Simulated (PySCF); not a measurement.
3-methylideneoxolane (C₅H₈O), SMILES C=C1CCOC1.

Coordinates come from a PBE0-D3(BJ)/def2-SVP optimisation. One conformer was computed; it need not be the lowest.

Two levels are set side by side: PBE/def2-TZVP (PySCF) and HF/def2-TZVP (PySCF). Same geometry, gas phase. Differences are taken from unrounded values.

| quantity | HF |
|---|---|
| orbital gap (eV) | 13.26 |
| highest occupied level (eV) | -9.60 |
| lowest empty level (eV) | 3.65 |
| dipole moment (D) | 1.34 |
| mean polarisability (bohr³) | 59.1 |

**Question.** What does PBE give, and how far is it from HF? (An estimate is asked for; the answer gives what the named calculation found.)

**Answer.** 
| quantity | PBE | PBE minus HF |
|---|---|---|
| orbital gap (eV) | 4.76 | -8.50 |
| highest occupied level (eV) | -5.73 | 3.87 |
| lowest empty level (eV) | -0.98 | -4.63 |
| dipole moment (D) | 1.12 | -0.22 |
| mean polarisability (bohr³) | 63.4 | 4.3 |

PBE's occupied levels lie high since its potential decays too fast outside the molecule; exact exchange lowers them and widens the gap. Loosely held outer electrons make PBE densities more polarisable. Differences between two approximate levels are no errors against the true value.

Rough cost on one machine, each run with all the roots and properties that it gave: HF against PBE about 1/3.
